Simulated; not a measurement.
Results of a calculation; reference values are marked as such.
All-electron atom: Nb4+ in [Ar] 3d10 4s2 4p5 4d1 5p1 (not the ground configuration). Code: a radial shooting solver on a logarithmic mesh with Libxc functionals. Model: scalar-relativistic Kohn-Sham, PBE, spin-polarised, spherical densities, point nucleus; open shells are filled with parallel spins first (spin-orbit coupling, left out, can overturn this in heavy ions).

Radial electron density D(r) = 4 pi r^2 rho(r):

```
   r/bohr * D(r) (the largest magnitude, 63.7, reaches the edge; | marks zero)
  0.00377 |      *
 0.004988 |         *
 0.006653 |              *
 0.008803 |                     *
  0.01165 |                             *
  0.01541 |                                     *
  0.02056 |                                          *
   0.0272 |                                            *
  0.03599 |                                        *
    0.048 |                                     *
  0.06351 |                                       *
  0.08403 |                                                *
   0.1112 |                                                      *
   0.1483 |                                               *
   0.1962 |                                   *
   0.2596 |                                  *
   0.3435 |                                        *
   0.4581 |                                 *
   0.6061 |                *
    0.802 |        *
    1.061 |       *
    1.415 |    *
    1.873 | *
    2.478 |*
    3.305 *
    4.373 *
    5.786 *
    7.655 *
```

D(r) has 3 maxima, at r = 0.0253, 0.112, 0.355 bohr, and minima at 0.0512, 0.227 bohr, inside which lie 2.04, 11.05 electrons.

Time and hardware: the run behind this needed 0.3 s on one thread (processor not recorded).
